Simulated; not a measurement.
Reactions of `O[SiH](F)S`.

Gas-phase electronic energies from the program, PBE0-D4/def2-TZVP geometries. CCSD(T)/CBS adds triple-zeta CCSD(T) − MP2 to the extrapolated MP2 energy (def2 sets, frozen cores). This one scheme is used for every species. No spin–orbit coupling; open shells (•) take unrestricted orbitals. For Ge outer-core shells are correlated without core-valence functions, which leaves a few kJ/mol of doubt a bond. Scalar relativity is left out up to krypton. Each species was taken in one conformer, which may not be the lowest.

```tsv
reaction	CCSD(T)/CBS(def2) (kJ/mol)
`O[SiH](F)S` → H–F + `O[Si]S`	294
`O[SiH](F)S` + CH₃SH → `CS[SiH](F)S` + H₂O	44
`O[SiH](F)S` + `[SH][GeH3]` → `O[SiH](F)[S][GeH3]` + H₂S	-9
`O[SiH](F)S` → `[SH]`• + `O[SiH]F`•	?
`O[SiH](F)S` + `F[C](F)F`• → `O[SiH](F)[S]`• + `FC(F)F`	?
`O[SiH](F)S` + `[SiH3][SiH3]` → `O[SiH](S)[SiH2][SiH3]` + H–F	151
`O[SiH](F)S` → H₂O + `F[Si]S`	?
`O[SiH](F)S` + `BO` → `BO[SiH](O)F` + H₂S	-44
`O[SiH](F)S` + `N[SiH2]F` → `O[SiH](F)N[SiH2]F` + H₂S	-14
`O[SiH](F)S` + CH₃OH → `CO[SiH](F)S` + H₂O	-1
```

Q: Fill in the missing values. (Estimate.)

A: the program gave: `O[SiH](F)S` → `[SH]`• + `O[SiH]F`•: +415.2 kJ/mol; `O[SiH](F)S` + `F[C](F)F`• → `O[SiH](F)[S]`• + `FC(F)F`: -77.2 kJ/mol; `O[SiH](F)S` → H₂O + `F[Si]S`: +258.3 kJ/mol.

Largest T1 diagnostic: 0.015, for `F[Si]S`.

Wall times of runs on species here (2 to 13 atoms): PBE0-D4/def2-TZVP relaxation (23 runs), 0.6 s to 1.7 min each on 2 to 4 threads, plus one NVIDIA H100 GPU for one of the runs; PBE0-D4/def2-TZVP vibrational analysis (22 runs), 0.8 s to 2.7 min each on 2 to 4 threads. They ran on various AMD EPYC, Arm Neoverse and Intel Xeon processors (where recorded). Some hosts and some GPUs were shared, so the times are rough. The program was a development build.
